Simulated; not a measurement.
The numbers below are computed, except where a source is named.
Species: Ac55+. Configuration: [Ar] 3d10 4s2 4p4 (the NIST ground configuration). Level of theory: non-relativistic Kohn-Sham, LDA (Slater exchange, Perdew-Wang correlation), spin-unpolarised, spherical densities, point nucleus; relativity is left out, which matters for an element this heavy (a radial shooting solver on a logarithmic mesh with Libxc functionals). Some entries of the table are withheld. Estimate them.

orbital  occ.  eigenvalue (Ry)  <1/r> (bohr^-1)
1s          2        -7110.643            88.40
2s          2        -1407.346              (1)
2p          6        -1368.395            21.01
3s          2              (2)              (3)
3p          6        -486.7665            8.361
3d         10              (4)            8.286
4s          2              (5)              (6)
4p          4        -243.5216            4.272

Answer. 
(1) 2s <1/r> (bohr^-1): 20.97
(2) 3s eigenvalue (Ry): -504.9570
(3) 3s <1/r> (bohr^-1): 8.401
(4) 3d eigenvalue (Ry): -453.5056
(5) 4s eigenvalue (Ry): -251.7321
(6) 4s <1/r> (bohr^-1): 4.316

Run time: the run behind this took 0.1 s of wall time on one thread (processor not recorded).
